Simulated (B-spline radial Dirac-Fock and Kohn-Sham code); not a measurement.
**Run log: Li**

ΔSCF core binding energies without Breit or QED terms, calculated with a radial B-spline solver. Keys: rel is the Hamiltonian (dirac, or spin-free x2c and nr, where L3 and M5 stand for the whole 2p and 3d shells), method is hf or an exchange,correlation pair (spin-unpolarised, also for the hole states), nuc the nuclear model, radius_factor scales its radius, rmax is the box in bohr, h the logarithmic mesh step, order the B-spline order, points the quadrature points per cell, c_factor scales the speed of light, and damp, ndamp, maxit and tol steer the iteration. The run stops when the commutator error falls below 10·tol·max(1, Z/10), or the numerical noise floor, and the energy has settled to about 1e-8 Ha; the virial ratio is −V/T.

Input (task.json):

```json
{"items": [{"Z": 3, "q": 0, "cfg": [[1, 0, 2], [2, 0, 1]], "A": 7, "rrms": 2.444, "do": "settings", "holes": ["K", "L3", "M5"],
  "settings": [{"rel": "dirac", "method": "hf", "nuc": "fermi", "radius_factor": 1.0, "rmax": 45.0, "h": 0.3, "order": 8, "points": 10, "c_factor": 2.0, "maxit": 60, "damp": 0.5, "ndamp": 3, "tol": 1e-08}]}]}
```

Command: `python xray2_run.py task.json out`

Ground-state iterations:

```
iter   energy (Ha)        error
   1       -7.29819133  1.15e-01
   2       -7.43258980  7.53e-03
   3       -7.43284335  3.83e-03
   4       -7.43290637  1.96e-03
   5       -7.43292824  1.19e-04
   6       -7.43292830  5.14e-06
   7       -7.43292830  5.00e-08
```

The ground state converged in 7 iterations, with total energy -7.43293 Ha, virial ratio 1.99995 and highest orbital energy -5.34 eV. Holes are computed only in closed shells, and unreliable hole states are left out.
